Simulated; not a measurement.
The gradient vanishes at this geometry of [ScH2]+ (point group D∞h).

```xyz
3

Sc     0.0000     0.0000     0.0000
H      0.0000     0.0000     1.8299
H      0.0000     0.0000    -1.8299
```
Charge +1, spin multiplicity 1.

### Question
A frequency calculation with Hartree-Fock/def2-TZVP, restricted follows. What does it show?

### Answer
Saddle of order 2, 702i, 702i cm⁻¹. Harmonic wavenumbers (cm⁻¹): 702i, 702i, 1586, 1805. The lowest imaginary mode moves mainly H2, H3. Stepping along it and relaxing lowers the energy by 14.7 kcal/mol: the bonds are kept, in a shape that is bent, 114° (that point against this one: H–Sc 1.75 against 1.83 Å; sorted bond angles differing by up to 66°), and the point group is then C2v (minimum).
